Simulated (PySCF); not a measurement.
Isomers of C2H12SSi4.

All values: PBE0/pcSseg-1 (PySCF) at GFN2-xTB geometries, gas phase, one conformer each.

Question: Rank by LUMO energy, highest first.
A. `[CH3:1][S:2][Si@H:3]1[SiH2:4][Si@@H:5]([CH3:6])[SiH2:7]1` with C1–S2–Si3–Si4 -49°, S2–Si3–Si4–Si5 109°, Si3–Si4–Si5–C6 -110°, Si4–Si5–Si7–Si3 -6°, S2–Si3–Si7–Si5 -110°
B. `[CH3:1][S:2][Si@@H:3]1[CH2:4][SiH2:5][SiH2:6][SiH2:7]1` with C1–S2–Si3–C4 179°, S2–Si3–C4–Si5 -155°, Si3–C4–Si5–Si6 36°, C4–Si5–Si6–Si7 -21°, Si5–Si6–Si7–Si3 3°
C. `[CH3:1][S:2][Si@@H:3]1[SiH2:4][CH2:5][SiH2:6][SiH2:7]1` with C1–S2–Si3–Si4 61°, S2–Si3–Si4–C5 -145°, Si3–Si4–C5–Si6 42°, Si4–C5–Si6–Si7 -41°, C5–Si6–Si7–Si3 19°
D. `[CH3:1][S:2][Si@H:3]1[SiH2:4][Si@H:5]([CH3:6])[SiH2:7]1` with C1–S2–Si3–Si4 67°
E. `[SH:1][SiH:2]1[SiH2:3][CH2:4][SiH2:5][CH2:6][SiH2:7]1` with H–S1–Si2–Si3 -60°, S1–Si2–Si3–C4 161°, Si2–Si3–C4–Si5 -53°, Si3–C4–Si5–C6 70°, C4–Si5–C6–Si7 -70°

Answer: E (-0.92 eV), B (-1.24 eV), C (-1.41 eV), D (-1.64 eV), A (-1.80 eV).

Question: Rank by the highest Hirshfeld charge on any atom, lowest value first.
A. `[CH2:1]=[CH:2][Si:3]([SiH3:4])([SiH3:5])[S:6][SiH3:7]` with C1–C2–Si3–Si4 115°, C2–Si3–S6–Si7 179°
B. `[CH3:1][S:2][Si@H:3]1[SiH2:4][Si@@H:5]([CH3:6])[SiH2:7]1` with C1–S2–Si3–Si4 -49°, S2–Si3–Si4–Si5 109°, Si3–Si4–Si5–C6 -110°, Si4–Si5–Si7–Si3 -6°, S2–Si3–Si7–Si5 -110°
C. `[SH:1][SiH:2]1[SiH2:3][CH2:4][SiH2:5][CH2:6][SiH2:7]1` with H–S1–Si2–Si3 -60°, S1–Si2–Si3–C4 161°, Si2–Si3–C4–Si5 -53°, Si3–C4–Si5–C6 70°, C4–Si5–C6–Si7 -70°
D. `[CH3:1][S:2][CH2:3][SiH:4]1[SiH2:5][SiH2:6][SiH2:7]1` with C1–S2–C3–Si4 65°, S2–C3–Si4–Si5 169°
E. `[CH2:1]=[CH:2][S:3][SiH2:4][SiH2:5][SiH2:6][SiH3:7]` with C1–C2–S3–Si4 -2°, C2–S3–Si4–Si5 -174°, S3–Si4–Si5–Si6 40°, Si4–Si5–Si6–Si7 143°
F. `[CH3:1][S:2][Si@@H:3]1[CH2:4][SiH2:5][SiH2:6][SiH2:7]1` with C1–S2–Si3–C4 179°, S2–Si3–C4–Si5 -155°, Si3–C4–Si5–Si6 36°, C4–Si5–Si6–Si7 -21°, Si5–Si6–Si7–Si3 3°

Answer: D (+0.176 e), B (+0.187 e), E (+0.226 e), F (+0.246 e), A (+0.291 e), C (+0.337 e).

Question: Rank by the lowest IAO charge on any atom, highest value first.
A. `[CH3:1][S:2][Si@@H:3]1[CH2:4][SiH2:5][SiH2:6][SiH2:7]1` with C1–S2–Si3–C4 179°, S2–Si3–C4–Si5 -155°, Si3–C4–Si5–Si6 36°, C4–Si5–Si6–Si7 -21°, Si5–Si6–Si7–Si3 3°
B. `[CH2:1]=[CH:2][S:3][SiH2:4][SiH2:5][SiH2:6][SiH3:7]` with C1–C2–S3–Si4 -2°, C2–S3–Si4–Si5 -174°, S3–Si4–Si5–Si6 40°, Si4–Si5–Si6–Si7 143°
C. `[CH3:1][S:2][Si@@H:3]1[SiH2:4][SiH2:5][Si@H:6]1[CH3:7]` with C1–S2–Si3–Si4 49°, S2–Si3–Si4–Si5 -106°, Si3–Si4–Si5–Si6 -8°, Si4–Si5–Si6–C7 -103°, S2–Si3–Si6–Si5 105°
D. `[CH2:1]=[CH:2][Si:3]([SiH3:4])([SiH3:5])[S:6][SiH3:7]` with C1–C2–Si3–Si4 115°, C2–Si3–S6–Si7 179°
E. `[CH3:1][S:2][CH2:3][SiH:4]1[SiH2:5][SiH2:6][SiH2:7]1` with C1–S2–C3–Si4 65°, S2–C3–Si4–Si5 169°
F. `[CH2:1]=[CH:2][SiH2:3][SiH2:4][S:5][SiH2:6][SiH3:7]` with C1–C2–Si3–Si4 -5°, C2–Si3–Si4–S5 -172°, Si3–Si4–S5–Si6 59°, Si4–S5–Si6–Si7 45°

Answer: B (-0.347 e), F (-0.414 e), D (-0.436 e), E (-0.600 e), C (-0.684 e), A (-0.804 e).

All values together:

```
                          SMILES  μ (D)  HOMO (eV)  LUMO (eV)  lowest IAO charge (e)  highest IAO charge (e)  lowest Hirshfeld charge (e)  highest Hirshfeld charge (e)
  CS[Si@@H]1C[SiH2][SiH2][SiH2]1   1.03      -6.62      -1.24             -0.804 (C)             +0.552 (Si)                   -0.248 (C)                   +0.246 (Si)
  CS[Si@@H]1[SiH2]C[SiH2][SiH2]1   1.70      -6.54      -1.41             -0.803 (C)             +0.460 (Si)                   -0.249 (C)                   +0.239 (Si)
    C=CS[SiH2][SiH2][SiH2][SiH3]   1.00      -6.53      -1.17             -0.347 (C)             +0.390 (Si)                   -0.118 (C)                   +0.226 (Si)
    CSC[SiH]1[SiH2][SiH2][SiH2]1   1.12      -6.22      -1.68             -0.600 (C)             +0.321 (Si)                   -0.167 (C)                   +0.176 (Si)
  CS[Si@@H]1[SiH2][SiH2][Si@H]1C   1.72      -6.42      -1.77             -0.684 (C)             +0.328 (Si)                   -0.210 (C)                   +0.187 (Si)
CS[Si@H]1[SiH2][Si@@H](C)[SiH2]1   2.19      -6.47      -1.80             -0.683 (C)             +0.341 (Si)                   -0.210 (C)                   +0.187 (Si)
    C=C[SiH2][SiH2]S[SiH2][SiH3]   2.14      -7.05      -0.98             -0.414 (S)             +0.452 (Si)                   -0.185 (S)                   +0.242 (Si)
  C=C[Si]([SiH3])([SiH3])S[SiH3]   0.81      -7.04      -0.92             -0.436 (S)             +0.553 (Si)                   -0.172 (S)                   +0.291 (Si)
  CC[Si@]1([SiH3])[SiH2][SiH2]S1   2.30      -6.92      -1.36             -0.508 (C)             +0.423 (Si)                   -0.209 (S)                   +0.224 (Si)
    S[SiH]1[SiH2]C[SiH2]C[SiH2]1   2.38      -6.89      -0.92             -0.821 (C)             +0.762 (Si)                   -0.251 (C)                   +0.337 (Si)
   CS[Si]1(C)[SiH2][SiH2][SiH2]1   0.73      -6.51      -1.76             -0.686 (C)             +0.442 (Si)                   -0.209 (C)                   +0.197 (Si)
 CS[Si@H]1[SiH2][Si@H](C)[SiH2]1   1.76      -6.56      -1.64             -0.684 (C)             +0.355 (Si)                   -0.210 (C)                   +0.197 (Si)
```

Conformers: `[CH3:1][S:2][Si@@H:3]1[CH2:4][SiH2:5][SiH2:6][SiH2:7]1` with C1–S2–Si3–C4 179°, S2–Si3–C4–Si5 -155°, Si3–C4–Si5–Si6 36°, C4–Si5–Si6–Si7 -21°, Si5–Si6–Si7–Si3 3°; `[CH3:1][S:2][Si@@H:3]1[SiH2:4][CH2:5][SiH2:6][SiH2:7]1` with C1–S2–Si3–Si4 61°, S2–Si3–Si4–C5 -145°, Si3–Si4–C5–Si6 42°, Si4–C5–Si6–Si7 -41°, C5–Si6–Si7–Si3 19°; `[CH2:1]=[CH:2][S:3][SiH2:4][SiH2:5][SiH2:6][SiH3:7]` with C1–C2–S3–Si4 -2°, C2–S3–Si4–Si5 -174°, S3–Si4–Si5–Si6 40°, Si4–Si5–Si6–Si7 143°; `[CH3:1][S:2][CH2:3][SiH:4]1[SiH2:5][SiH2:6][SiH2:7]1` with C1–S2–C3–Si4 65°, S2–C3–Si4–Si5 169°; `[CH3:1][S:2][Si@@H:3]1[SiH2:4][SiH2:5][Si@H:6]1[CH3:7]` with C1–S2–Si3–Si4 49°, S2–Si3–Si4–Si5 -106°, Si3–Si4–Si5–Si6 -8°, Si4–Si5–Si6–C7 -103°, S2–Si3–Si6–Si5 105°; `[CH3:1][S:2][Si@H:3]1[SiH2:4][Si@@H:5]([CH3:6])[SiH2:7]1` with C1–S2–Si3–Si4 -49°, S2–Si3–Si4–Si5 109°, Si3–Si4–Si5–C6 -110°, Si4–Si5–Si7–Si3 -6°, S2–Si3–Si7–Si5 -110°; `[CH2:1]=[CH:2][SiH2:3][SiH2:4][S:5][SiH2:6][SiH3:7]` with C1–C2–Si3–Si4 -5°, C2–Si3–Si4–S5 -172°, Si3–Si4–S5–Si6 59°, Si4–S5–Si6–Si7 45°; `[CH2:1]=[CH:2][Si:3]([SiH3:4])([SiH3:5])[S:6][SiH3:7]` with C1–C2–Si3–Si4 115°, C2–Si3–S6–Si7 179°; `[CH3:1][CH2:2][Si@:3]1([SiH3:4])[SiH2:5][SiH2:6][S:7]1` with C1–C2–Si3–Si4 68°; `[SH:1][SiH:2]1[SiH2:3][CH2:4][SiH2:5][CH2:6][SiH2:7]1` with H–S1–Si2–Si3 -60°, S1–Si2–Si3–C4 161°, Si2–Si3–C4–Si5 -53°, Si3–C4–Si5–C6 70°, C4–Si5–C6–Si7 -70°; `[CH3:1][S:2][Si:3]1([CH3:4])[SiH2:5][SiH2:6][SiH2:7]1` with C1–S2–Si3–C4 178°; `[CH3:1][S:2][Si@H:3]1[SiH2:4][Si@H:5]([CH3:6])[SiH2:7]1` with C1–S2–Si3–Si4 67°.

Run times: 12 timed runs behind this (PBE0/pcSseg-1 NMR shielding; inputs of 19 atoms) took 44 s to 1.7 min of wall time each (median 71 s), on one thread of Arm Neoverse N1 or Arm Neoverse V2. The hosts were shared with other jobs, which can slow a run.
